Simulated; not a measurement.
Species: neutral darmstadtium. Configuration: [Rn] 5f14 6d(3/2: 4, 5/2: 5) 7s1 (a chosen configuration; the ground configuration is not known).

All-electron calculation, Dirac Kohn-Sham, PBE, spin-unpolarised, spherical densities, finite nucleus; Fermi nuclear charge, rms radius 6.05 fm (estimated from 0.836 A^(1/3) + 0.57 fm). Program: a radial shooting solver on a logarithmic mesh with Libxc functionals.

Energy parts (hartree):
total: -45061.9443
kinetic: 63027.1022
electron-nucleus: -123602.7595
Hartree: 16191.3282
exchange-correlation: -677.6152

Orbitals (lengths in bohr, moments of r in powers of bohr; <r^-3> diverges for s and p1/2; r(max) is where P^2 peaks):
\begin{tabular}{lrrrrrrr}
orbital & occ. & eigenvalue (hartree) & r(max) & <r^2> & <r^-3> & <1/r> & small-component weight \\ \hline
1s1/2 & 2 & -6695.397 & 0.005544 & 0.0001504 & - & 177.5 & 1.96e-01 \\
2s1/2 & 2 & -1347.921 & 0.03588 & 0.002141 & - & 47.25 & 4.83e-02 \\
2p1/2 & 2 & -1312.734 & 0.02368 & 0.001388 & - & 47.81 & 4.89e-02 \\
2p3/2 & 4 & -953.1647 & 0.03533 & 0.002537 & 69090 & 28.13 & 3.74e-02 \\
3s1/2 & 2 & -358.9596 & 0.1030 & 0.01411 & - & 16.63 & 1.69e-02 \\
3p1/2 & 2 & -341.6832 & 0.09384 & 0.01234 & - & 16.67 & 1.70e-02 \\
3p3/2 & 4 & -255.1390 & 0.1165 & 0.01831 & 18610 & 11.44 & 1.36e-02 \\
3d3/2 & 4 & -227.8797 & 0.08817 & 0.01342 & 3368 & 11.34 & 1.35e-02 \\
3d5/2 & 6 & -212.7446 & 0.09375 & 0.01495 & 2277 & 10.53 & 1.28e-02 \\
4s1/2 & 2 & -101.1630 & 0.2282 & 0.06356 & - & 7.087 & 6.56e-03 \\
4p1/2 & 2 & -92.73494 & 0.2225 & 0.06174 & - & 7.011 & 6.49e-03 \\
4p3/2 & 4 & -68.27274 & 0.2640 & 0.08598 & 5407 & 5.230 & 5.17e-03 \\
4d3/2 & 4 & -55.09543 & 0.2501 & 0.08191 & 953.7 & 5.062 & 4.94e-03 \\
4d5/2 & 6 & -51.06589 & 0.2609 & 0.08887 & 622.0 & 4.774 & 4.67e-03 \\
4f5/2 & 6 & -33.75146 & 0.2139 & 0.07670 & 168.1 & 4.557 & 4.31e-03 \\
4f7/2 & 8 & -32.57550 & 0.2185 & 0.07977 & 152.8 & 4.449 & 4.20e-03 \\
5s1/2 & 2 & -25.50339 & 0.4561 & 0.2481 & - & 3.264 & 2.45e-03 \\
5p1/2 & 2 & -21.77682 & 0.4608 & 0.2582 & - & 3.162 & 2.34e-03 \\
5p3/2 & 4 & -14.89348 & 0.5397 & 0.3571 & 1513 & 2.471 & 1.81e-03 \\
5d3/2 & 4 & -9.45052 & 0.5597 & 0.4076 & 239.0 & 2.265 & 1.57e-03 \\
5d5/2 & 6 & -8.46534 & 0.5824 & 0.4437 & 152.4 & 2.146 & 1.46e-03 \\
6s1/2 & 2 & -4.29471 & 0.9143 & 1.068 & - & 1.427 & 6.96e-04 \\
6p1/2 & 2 & -3.00020 & 0.9644 & 1.240 & - & 1.312 & 6.01e-04 \\
5f5/2 & 6 & -2.12167 & 0.6348 & 0.6487 & 29.22 & 1.751 & 1.02e-03 \\
5f7/2 & 8 & -1.92487 & 0.6478 & 0.6824 & 25.99 & 1.704 & 9.82e-04 \\
6p3/2 & 4 & -1.66062 & 1.165 & 1.897 & 271.0 & 1.008 & 3.97e-04 \\
7s1/2 & 1 & -0.29337 & 2.230 & 8.066 & - & 0.4813 & 8.84e-05 \\
6d3/2 & 4 & -0.26491 & 1.444 & 4.006 & 22.91 & 0.7107 & 1.98e-04 \\
6d5/2 & 5 & -0.17685 & 1.544 & 4.972 & 12.83 & 0.6442 & 1.63e-04 \\
\end{tabular}

The highest occupied level is 6d5/2 at -4.812 eV. Summed over all electrons, <r^2> = 80.08 bohr^2, which gives a Langevin (diamagnetic) susceptibility term of -63.4 x 10^-6 cm^3/mol. The density falls to 0.001 e/bohr^3 at r = 4.45 bohr.

Cost: the calculation behind this took 2.7 s of wall time on one thread (processor not recorded).
